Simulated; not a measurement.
The same ligand exchange along the group Sc, Y.

Calculated with an electronic-structure code (gas phase, PBE0-D4/def2-TZVP geometries, no zero-point term in ΔE). CCSD(T)/CBS adds triple-zeta CCSD(T) − MP2 to the extrapolated MP2 energy (def2 sets, frozen cores). This one scheme is used for every species. Functionals use def2-TZVPP. Elements past krypton have def2 core potentials. For Sc, Y outer-core shells are correlated without core-valence functions, which leaves a few kJ/mol of doubt a bond. Scalar relativity is left out up to krypton.

| reaction | CCSD(T)/CBS(def2) (eV) |
| --- | --- |
| `[CH3][Sc]([Cl])[Cl]` + H–F → `[CH3][Sc]([F])[Cl]` + HCl | -0.04 |
| `[CH3][Y]([Cl])[Cl]` + H–F → `[CH3][Y]([F])[Cl]` + HCl | ? |

Q: Fill in the missing values. (Best estimate.)

A: the program gave: `[CH3][Y]([Cl])[Cl]` + H–F → `[CH3][Y]([F])[Cl]` + HCl: +0.04 eV.

Largest T1 diagnostic: 0.014, for `[CH3][Sc]([F])[Cl]`.

Wall times of runs on species here: PBE0-D4/def2-TZVP vibrational analysis (6 runs), 1.2 to 95 s each. They ran on 2 to 4 threads of AMD EPYC 7R13 or Arm Neoverse V2 (where recorded). Some shared hosts; development build.
